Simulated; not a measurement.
Reactions of AlBGeH6 (`[AlH2][BH][GeH3]`).

Gas-phase electronic energies from the program, PBE0-D4/def2-TZVP geometries. CCSD(T)/CBS is the MP2 limit (def2-TZVPP, def2-QZVPP) plus CCSD(T) − MP2 in def2-TZVPP, frozen cores. This one scheme is used for every species. DFT in def2-TZVPP. For Ge outer-core shells are correlated without core-valence functions, which leaves a few kJ/mol of doubt a bond. Scalar relativity is left out up to krypton. One conformer a species, not always the lowest.

| reaction | CCSD(T)/CBS(def2) (eV) |
| --- | --- |
| `[AlH2][BH][GeH3]` + `N=C=S` → `S=C=[N][GeH3]` + `[BH2][AlH2]` | ? |
| `[AlH2][BH][GeH3]` + `SS` → `S[S][GeH3]` + `[BH2][AlH2]` | -0.41 |
| `[AlH2][BH][GeH3]` + H₂O → `O[BH][AlH2]` + GeH₄ | -1.28 |
| `[AlH2][BH][GeH3]` + CH₄ → `C[BH][GeH3]` + `[AlH3]` | -0.16 |
| `[AlH2][BH][GeH3]` + `[SiH3][SiH2]S` → `[SiH3][SiH2][S][GeH3]` + `[BH2][AlH2]` | -0.48 |
| `[AlH2][BH][GeH3]` + H–F → `F[BH][AlH2]` + GeH₄ | -1.26 |
| `[AlH2][BH][GeH3]` + `C=O` → `O=C[BH][GeH3]` + `[AlH3]` | ? |
| `[AlH2][BH][GeH3]` + `OC(O)F` → `OC(F)[O][GeH3]` + `[BH2][AlH2]` | -0.27 |
| `[AlH2][BH][GeH3]` + H₂O → `O[BH][GeH3]` + `[AlH3]` | -1.57 |
| `[AlH2][BH][GeH3]` + `BOCO` → `B[O][GeH3]` + `OC[BH][AlH2]` | ? |

Question: Fill in the missing values. (An estimate is asked.)

Answer: Computed: `[AlH2][BH][GeH3]` + `N=C=S` → `S=C=[N][GeH3]` + `[BH2][AlH2]`: -0.45 eV; `[AlH2][BH][GeH3]` + `C=O` → `O=C[BH][GeH3]` + `[AlH3]`: -0.17 eV; `[AlH2][BH][GeH3]` + `BOCO` → `B[O][GeH3]` + `OC[BH][AlH2]`: -0.65 eV.

Largest T1 diagnostic: 0.019, for `N=C=S`.

Wall times of runs on species here (2 to 12 atoms): PBE0-D4/def2-TZVPP single point (24 runs), 0.15 to 11 s each on 2 to 4 threads; PBE0-D4/def2-TZVP vibrational analysis (22 runs), 0.8 s to 3.4 min each on 2 threads. They ran on various AMD EPYC, Arm Neoverse and Intel Xeon processors (where recorded). Some hosts were shared with other jobs. The program was a development build.
